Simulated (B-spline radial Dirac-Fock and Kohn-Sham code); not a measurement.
## Lr⁵⁺: L3-M45M45 lines in intermediate coupling

System: Lr⁵⁺, configuration [Rn] 5f12.

Calculated with an atomic code on a B-spline grid, using multi-electron Dirac-Fock with separately optimised hole states, Breit and Lamb-shift corrections added in first order. The two-hole levels come from diagonalising the Coulomb interaction among the jj configurations; intensities are independent-particle Coulomb rates. Kinetic energies are from the vacuum level. The model has no electron correlation. Open outer shells are spectators and are not coupled to the holes.

| kinetic energy (eV) | J | leading jj holes (weight) | leading LS term (weight) |
| --- | --- | --- | --- |
| 11772.8 | 0 | M4M4 (1.00) | ³P0 (0.56) |
| 11807.6 | 2 | M4M4 (1.00) | ³F2 (0.65) |
| 12094.8 | 4 | M4M5 (1.00) | ¹G4 (0.83) |
| 12095.9 | 1 | M4M5 (1.00) | ³P1 (1.00) |
| 12102.5 | 2 | M4M5 (1.00) | ³P2 (0.51) |
| 12116.9 | 3 | M4M5 (1.00) | ³F3 (1.00) |
| 12371.0 | 0 | M5M5 (1.00) | ¹S0 (0.56) |
| 12401.1 | 2 | M5M5 (1.00) | ¹D2 (0.48) |
| 12413.4 | 4 | M5M5 (1.00) | ³F4 (0.83) |

The intensity is shared as follows: 12094.8 eV 47.2 %, 12413.4 eV 25.9 %, 12116.9 eV 8.1 %, 12401.1 eV 7.6 %, 12102.5 eV 6.1 %, 11807.6 eV 2.7 %, 12371.0 eV 1.4 %, 11772.8 eV 0.5 %, 12095.9 eV 0.4 %.

The strongest line, by its leading LS label ¹G4, lies at 12094.8 eV. The mean weight of the leading component is 1.00 in jj and 0.71 in LS coupling, so jj labels describe these levels better.

Run: 91 s of CPU time on 1 thread of Intel(R) Xeon(R) Platinum 8259CL CPU @ 2.50GHz (shared host), peak memory 0.64 GiB.
